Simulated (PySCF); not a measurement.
Ga(H)(F)2(OH2) (F2GaH3O), SMILES O.[F][GaH][F] (of its parts, which are bonded in the computed structure), neutral, multiplicity 1.

Geometry: B3LYP-D3(BJ)/def2-SVP.

Level of theory: ωB97X/def2-TZVP in PySCF.

Symmetry labels are those of the subgroup Cs that the program uses (full group Cs).

**Question.** List the valence orbital energies around the gap with their symmetry. (Estimate from the structure and the level; the computed values follow.)

**Answer.** 
| orbital | symmetry | energy (eV) |
|---|---|---|
| HOMO−7 | A' | -15.88 |
| HOMO−6 | A' | -14.61 |
| HOMO−5 | A" | -14.04 |
| HOMO−4 | A' | -13.79 |
| HOMO−3 | A" | -13.16 |
| HOMO−2 | A' | -13.03 |
| HOMO−1 | A" | -12.92 |
| HOMO | A' | -12.11 |
| LUMO | A' | 1.86 |
| LUMO+1 | A' | 2.20 |
| LUMO+2 | A" | 3.19 |
| LUMO+3 | A' | 3.88 |
